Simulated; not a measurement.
`CC(C)[Si]F` and `CC(C)C=O` differ in one atom or group.

PBE0-D4/def2-TZVP geometries, multiplicity 1. Each molecule was computed in one conformer, which needn't be the lowest.

```json
{"property": "LUMO energy (PBE/def2-TZVPP) / eV", "`CC(C)[Si]F`": "-2.91"}
{"property": "HOMO energy (PBE/def2-TZVPP) / eV", "`CC(C)[Si]F`": "-5.22"}
{"property": "HOMO–LUMO gap (ωB97M-V/def2-TZVPP) / eV", "`CC(C)[Si]F`": "8.33"}
{"property": "size of the dipole moment (PBE/def2-TZVPP) / D", "`CC(C)[Si]F`": "1.66"}
{"property": "HOMO energy (B3LYP/def2-TZVPP) / eV", "`CC(C)[Si]F`": "-6.16"}
{"property": "HOMO energy (PBE0/def2-TZVPP) / eV", "`CC(C)[Si]F`": "-6.32"}
```

**Question.** Give the same properties after the change, and the shifts. (An estimate is asked.)

**Answer.** Computed: 
| property | `CC(C)C=O` | shift |
| --- | --- | --- |
| LUMO energy (PBE/def2-TZVPP) / eV | -1.83 | 1.08 |
| HOMO energy (PBE/def2-TZVPP) / eV | -5.77 | -0.55 |
| HOMO–LUMO gap (ωB97M-V/def2-TZVPP) / eV | 11.36 | 3.03 |
| size of the dipole moment (PBE/def2-TZVPP) / D | 2.64 | 0.98 |
| HOMO energy (B3LYP/def2-TZVPP) / eV | -7.13 | -0.97 |
| HOMO energy (PBE0/def2-TZVPP) / eV | -7.34 | -1.02 |

With PBE0 the HOMO falls by 1.02 eV and the LUMO rises by 1.44 eV, so the gap widens by about 2.46 eV. PBE moves the HOMO by -0.55 eV and ωB97M-V by -1.33 eV. The zero-point energy changes by 45.8 kJ/mol with +3 modes. Dipoles are sizes alone; their direction can turn.

B3LYP here is the variant with VWN-RPA as its local correlation; programs differ in this.

Positive LUMOs are unbound, so they and the gaps depend on the basis.

Wall times of runs on species here (12 to 13 atoms): PBE0-D4/def2-TZVPP single point (2 runs), 2.1 to 3 s each; B97M-V/def2-TZVPP single point (2 runs), 5.5 to 8.5 s each; wB97M-V/def2-TZVPP single point (2 runs), 7.5 to 12 s each; PBE0-D4/def2-TZVP relaxation (2 runs), 29 to 42 s each; PBE0-D4/def2-TZVP vibrational analysis (2 runs), 2.2 to 2.7 min each. They ran on 4 threads of Arm Neoverse V2 or Intel Xeon Platinum 8375C. The hosts were shared, and the program was a development build.
